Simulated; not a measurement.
Calculated with an electronic-structure code (gas phase, PBE0-D4/def2-TZVP geometries, no zero-point term in ΔE). CBS: MP2 limit from def2 TZ/QZ plus the TZ coupled-cluster correction, frozen cores. DFT in def2-TZVPP. B3LYP here is the variant with VWN-RPA as its local correlation; programs differ in this. Each species was taken in one conformer, which may not be the lowest.

Consider the formal exchange of groups at the Si–S bond: `F[Si](F)(Cl)S[SiH2]Cl` + `CO[SiH3]` → `CO[SiH2][SiH2]Cl` + `F[Si](F)(S)Cl`.

| level | ΔE (kcal/mol) |
| --- | --- |
| B3LYP-D4 | 16.7 |
| ωB97X-V | 16.1 |
| B2PLYP | 16.1 |
| r2SCAN | 16.2 |
| B3LYP | 14.2 |
| SCS-MP2/def2-TZVPP | 18.2 |
| CCSD/def2-TZVPP | 15.8 |
| HF/def2-QZVPP | 16.2 |

Problem. What does CCSD(T)/CBS give? (Estimate.)

Solution. Computed: +16.9 kcal/mol. The listed levels differ from it by -0.2, -0.8, -0.8, -0.7, -2.7, 1.3, -1.1, -0.7 kcal/mol.

Largest T1 diagnostic among the species: 0.011.

The D4 term adds +2.5 kcal/mol with B3LYP and +1.3 kcal/mol with PBE0; it sums over pairs of atoms, weighted by their polarisabilities, and B3LYP, whose exchange is more repulsive, gets the larger term. From PBE to PBE0 (25 % exact exchange), in def2-TZVPP and without D4, ΔE moves by +0.9 kcal/mol.

CCSD(T)/CBS has its own doubt, a few kJ/mol and more with outer-core shells, so smaller differences from it don't rank the levels.

Wall-clock times of runs on species here (6 to 12 atoms): PBE0-D4/def2-TZVPP single point (4 runs), 2.6 to 8 s each on 2 to 4 threads, plus one NVIDIA H100 GPU for one of the runs; PBE0-D4/def2-TZVP vibrational analysis (3 runs), 80 s to 3.2 min each on 2 to 4 threads. They ran on AMD EPYC 7R13 or Arm Neoverse V1 (where recorded). Some hosts and some GPUs were shared, and the program was a development build.
